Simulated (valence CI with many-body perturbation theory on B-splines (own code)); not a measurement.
Rg CVI: electric-dipole lines

Computed by configuration interaction combined with many-body perturbation theory (CI+MBPT): four valence electrons over a frozen Dirac-Fock core [He], a basis of 11 s, 11 p, 9 d, 7 f, 5 g, 2 h, 1 i functions for each j, with the one-electron correlation potential Σ1 (screened to all orders), the two-electron term Σ2, the three-electron term Σ3, Breit, model QED; selected single and double excitations, second order for the rest (own B-spline code, finite nucleus).

No measured spectrum was set against this ion. As an estimate, large intervals hold to a few tenths of a per cent, small ones and those within an open d or f shell to about a per cent. Among the levels kept, up to 260 cm⁻¹ of a level comes from second order outside the variational space, and about a tenth of that is noise between levels of different J, which matters for small intervals. The start configuration was taken from a lighter ion of the sequence.

Lines 51 to 100 of 207 in falling wavelength, among levels below 2834.5 Ry, chosen from the strongest by gf and those to the six lowest levels. Wavelengths and rates use the calculated energies. Electric multipoles are in the length gauge, E1 and E2 with the static RPA response of the core. Weak lines are less certain than strong ones. Lines between different terms over intervals too small for the method are left out, as are lines whose strength nearly cancels. The highest levels of a list are the least certain.

Levels are named by their leading jj configuration (3d3/2^4 stands for four electrons in 3d with j = 3/2), which in mixed levels can hold well under half, so a name can repeat and another be missing. Letters in brackets count levels of one name in rising energy.

```csv
λ vac (nm),Upper,Lower,A (s⁻¹),S (a.u.) with core polarisation,S without
1.783,(2p1/2^2 2p3/2^2) J=0,(2s 2p1/2 2p3/2^2) J=1 [b],2.89e+11,8.10e-04,8.12e-04
1.773,(2p1/2^2 2p3/2^2) J=0,(2s 2p1/2 2p3/2^2) J=1 [a],1.94e+10,5.34e-05,5.35e-05
1.765,(2s 2p1/2^2 2p3/2) J=1,(2s^2 2p1/2 2p3/2) J=2,1.09e+11,8.83e-04,8.84e-04
1.742,(2s 2p1/2^2 2p3/2) J=1,(2s^2 2p1/2 2p3/2) J=1,2.25e+10,1.76e-04,1.76e-04
1.642,(2s 2p1/2^2 3d5/2) J=3,(2s 2p1/2^2 3p3/2) J=2,1.48e+12,2.26e-02,2.26e-02
1.626,(2s 2p1/2^2 3d5/2) J=2,(2s 2p1/2^2 3p3/2) J=1,1.44e+12,1.53e-02,1.53e-02
1.621,(2s^2 2p1/2 3d5/2) J=2,(2s^2 2p1/2 3p3/2) J=1,1.47e+12,1.55e-02,1.55e-02
1.613,(2s^2 2p1/2 3d5/2) J=3,(2s^2 2p1/2 3p3/2) J=2,1.60e+12,2.33e-02,2.33e-02
1.613,(2s^2 2p1/2 3d5/2) J=2,(2s^2 2p1/2 3p3/2) J=2,1.78e+11,1.85e-03,1.85e-03
1.605,(2p1/2^2 2p3/2^2) J=2,(2s 2p1/2 2p3/2^2) J=3,1.96e+11,2.00e-03,2.01e-03
1.591,(2s 2p1/2^2 3d5/2) J=2,(2s 2p1/2^2 3p3/2) J=2,1.73e+11,1.72e-03,1.72e-03
1.534,(2p1/2^2 2p3/2^2) J=2,(2s 2p1/2 2p3/2^2) J=2 [a],5.40e+10,4.81e-04,4.81e-04
1.062,(2s 2p1/2^2 3d5/2) J=2,(2s^2 2p1/2 3d3/2) J=1,9.15e+09,2.71e-05,2.71e-05
1.060,(2s 2p1/2^2 3d5/2) J=3,(2s^2 2p1/2 3d3/2) J=2,6.54e+08,2.69e-06,2.69e-06
1.039,(2s 2p1/2^2 3d5/2) J=2,(2s^2 2p1/2 3d3/2) J=2,7.44e+07,2.06e-07,2.06e-07
0.4673,(2s^2 2p1/2 3p3/2) J=1,(2s 2p1/2^2 3p1/2) J=0,1.70e+11,2.57e-05,2.58e-05
0.4664,(2s^2 2p1/2 3p3/2) J=2,(2s 2p1/2^2 3p1/2) J=1,5.98e+10,1.50e-05,1.50e-05
0.4657,(2s^2 2p1/2 3p3/2) J=1,(2s 2p1/2^2 3p1/2) J=1,4.28e+10,6.40e-06,6.40e-06
0.4322,(2s^2 2p1/2 3d3/2) J=1,(2s 2p1/2^2 3s) J=0,1.44e+12,1.72e-04,1.72e-04
0.4230,(2s^2 2p1/2 3d3/2) J=2,(2s 2p1/2^2 3s) J=1,2.05e+10,3.83e-06,3.83e-06
0.4192,(2s^2 2p1/2 3d3/2) J=1,(2s 2p1/2^2 3s) J=1,2.09e+11,2.28e-05,2.28e-05
0.3857,(2s^2 2p1/2 3d3/2) J=1,(2s^2 2p1/2 3p1/2) J=0,5.67e+13,4.81e-03,4.81e-03
0.3788,(2s 2p1/2^2 3p3/2) J=1,(2s 2p1/2^2 3s) J=0,8.28e+13,6.66e-03,6.66e-03
0.3778,(2s 2p1/2^2 3d3/2) J=1,(2s 2p1/2^2 3p1/2) J=0,6.28e+13,5.01e-03,5.01e-03
0.3767,(2s 2p1/2^2 3d3/2) J=1,(2s 2p1/2^2 3p1/2) J=1,3.20e+13,2.53e-03,2.53e-03
0.3766,(2s 2p1/2^2 3d3/2) J=2,(2s 2p1/2^2 3p1/2) J=1,9.40e+13,1.24e-02,1.24e-02
0.3748,(2s^2 2p1/2 3d3/2) J=2,(2s^2 2p1/2 3p1/2) J=1,9.51e+13,1.24e-02,1.24e-02
0.3718,(2s^2 2p1/2 3d3/2) J=1,(2s^2 2p1/2 3p1/2) J=1,3.33e+13,2.53e-03,2.53e-03
0.3710,(2s^2 2p1/2 3p3/2) J=2,(2s^2 2p1/2 3s) J=1,1.35e+14,1.70e-02,1.70e-02
0.3706,(2s 2p1/2^2 3p3/2) J=2,(2s 2p1/2^2 3s) J=1,1.36e+14,1.70e-02,1.70e-02
0.3706,(2s^2 2p1/2 3p3/2) J=1,(2s^2 2p1/2 3s) J=1,4.58e+13,3.45e-03,3.45e-03
0.3705,(2s^2 2p1/2 3p3/2) J=1,(2s^2 2p1/2 3s) J=0,9.10e+13,6.85e-03,6.85e-03
0.3688,(2s 2p1/2^2 3p3/2) J=1,(2s 2p1/2^2 3s) J=1,4.66e+13,3.46e-03,3.46e-03
0.3451,(2s^2 2p1/2 3d5/2) J=2,(2s 2p1/2^2 3s) J=1,4.62e+11,4.69e-05,4.69e-05
0.3426,(2s 2p1/2^2 3p3/2) J=1,(2s^2 2p1/2 3p1/2) J=0,3.91e+12,2.33e-04,2.33e-04
0.3331,(2s 2p1/2^2 3p3/2) J=2,(2s^2 2p1/2 3p1/2) J=1,5.98e+10,5.45e-06,5.45e-06
0.3316,(2s 2p1/2^2 3p3/2) J=1,(2s^2 2p1/2 3p1/2) J=1,2.81e+11,1.52e-05,1.52e-05
0.3131,(2s 2p1/2^2 3d5/2) J=2,(2s 2p1/2^2 3p1/2) J=1,6.11e+10,4.63e-06,4.63e-06
0.3120,(2s 2p1/2^2 3d3/2) J=1,(2s^2 2p1/2 3s) J=1,4.01e+10,1.80e-06,1.80e-06
0.3119,(2s 2p1/2^2 3d3/2) J=2,(2s^2 2p1/2 3s) J=1,1.31e+11,9.80e-06,9.81e-06
0.3118,(2s 2p1/2^2 3d3/2) J=1,(2s^2 2p1/2 3s) J=0,2.13e+11,9.57e-06,9.57e-06
0.2670,(2s 2p1/2^2 3d5/2) J=2,(2s^2 2p1/2 3s) J=1,1.84e+10,8.67e-07,8.67e-07
0.1633,(2s 2p1/2^2 3p1/2) J=1,(2p1/2^2 2p3/2^2) J=0,1.04e+10,6.70e-08,6.70e-08
0.1608,(2s 2p1/2^2 3p1/2) J=1,(2p1/2^2 2p3/2^2) J=2,1.29e+10,7.92e-08,7.92e-08
0.1601,(2s^2 2p1/2 3p1/2) J=1,(2s 2p1/2 2p3/2^2) J=1 [b],1.30e+10,7.89e-08,7.89e-08
0.1599,(2s^2 2p1/2 3p1/2) J=1,(2s 2p1/2 2p3/2^2) J=2 [b],1.61e+10,9.73e-08,9.72e-08
0.1592,(2s^2 2p1/2 3p1/2) J=1,(2s 2p1/2 2p3/2^2) J=0,5.48e+09,3.28e-08,3.28e-08
0.1576,(2s^2 2p1/2 3p1/2) J=0,(2s 2p1/2 2p3/2^2) J=1 [b],6.73e+09,1.30e-08,1.30e-08
0.1575,(2s^2 2p1/2 3p1/2) J=0,(2s 2p1/2 2p3/2^2) J=1 [a],2.97e+10,5.74e-08,5.74e-08
0.1506,(2s^2 2p1/2 3s) J=1,(2s^2 2p3/2^2) J=2,1.82e+09,9.21e-09,9.21e-09
```

The calculation behind this took 2.5 min on one thread of Intel Xeon Platinum 8488C (Sapphire Rapids). The host was shared with other jobs.
